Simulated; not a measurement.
Ts, 117 electrons, occupied as [Rn] 5f14 6d10 7s2 7p5 (a chosen configuration; the ground configuration is not known). Method: scalar-relativistic Kohn-Sham, PBE, spin-polarised, spherical densities, point nucleus; open shells are filled with parallel spins first (spin-orbit coupling, left out, can overturn this in heavy ions); computed with a radial shooting solver on a logarithmic mesh with Libxc functionals.

Normalised radial functions P(r) = r R(r), r in bohr:

r,7s down,7p up
0.0005044,0.0629,0.0009
0.0008086,0.0758,0.0019
0.001307,0.0882,0.0039
0.002095,0.0955,0.0077
0.003386,0.0903,0.0153
0.005428,0.0620,0.0286
0.008772,-0.0002,0.0502
0.01418,-0.0854,0.0760
0.02273,-0.1306,0.0842
0.03673,-0.0348,0.0319
0.05888,0.1559,-0.0802
0.09516,0.0769,-0.0891
0.1526,-0.2378,0.1125
0.2465,0.0974,0.0546
0.3953,0.2275,-0.2158
0.6388,-0.4715,0.1686
1.024,0.1778,0.2227
1.655,0.8913,-0.4533
2.653,0.4611,-0.6632
4.288,0.0689,-0.3317
6.874,0.0024,-0.0685

7s down: eigenvalue -25.066 eV, 6 radial nodes at r = 0.00876, 0.0401, 0.106, 0.228, 0.458, 0.952 bohr, <r> = 1.85 bohr, 90 % of the charge inside 2.64 bohr. 7p up: eigenvalue -6.386 eV, 5 radial nodes at r = 0.0425, 0.120, 0.266, 0.549, 1.22 bohr, <r> = 2.85 bohr, 90 % of the charge inside 4.23 bohr.

The run behind this took 0.41 s of wall time on one thread (processor not recorded).
